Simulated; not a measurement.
Coulomb parameter of the 6d shell of the seaborgium ion Sg+ in the model configuration [Rn] 5f14 6d4 7s1, as a second difference U = [E(n + 0.5) + E(n - 0.5) - 2 E(n)] / (0.5)^2 with all orbitals relaxed. "Bare": the charge of the atom changes with n. "Screened": the 7s shell takes up the change at fixed total charge, which measures U(6d,6d) + U(7s,7s) - 2 U(6d,7s). Method: scalar-relativistic Kohn-Sham, r2SCAN, spin-unpolarised, spherical densities, finite nucleus; meta-GGA in the generalised Kohn-Sham scheme; Fermi nuclear charge, rms radius 5.97 fm (estimated from 0.836 A^(1/3) + 0.57 fm); computed with a radial shooting solver on a logarithmic mesh with Libxc functionals.

start: configuration [Rn] 5f14 6d4 7s1; E - E(n) (eV) 0.000
bare +0.5: configuration [Rn] 5f14 6d4.5 7s1; E - E(n) (eV) -4.387
bare -0.5: configuration [Rn] 5f14 6d3.5 7s1; E - E(n) (eV) 6.534
screened +0.5: configuration [Rn] 5f14 6d4.5 7s0.5; E - E(n) (eV) 1.335
screened -0.5: configuration [Rn] 5f14 6d3.5 7s1.5; E - E(n) (eV) -1.302

U(bare) = 8.588 eV, U(screened by 7s) = 0.131 eV, against the Slater integral F0(6d,6d) = 11.241 eV with frozen orbitals.

Cost: 5 timed runs behind this took 0.18 to 0.2 s of wall time each (median 0.19 s), on one thread of Intel Xeon Platinum 8488C. The hosts were shared with other jobs, which can slow a run.
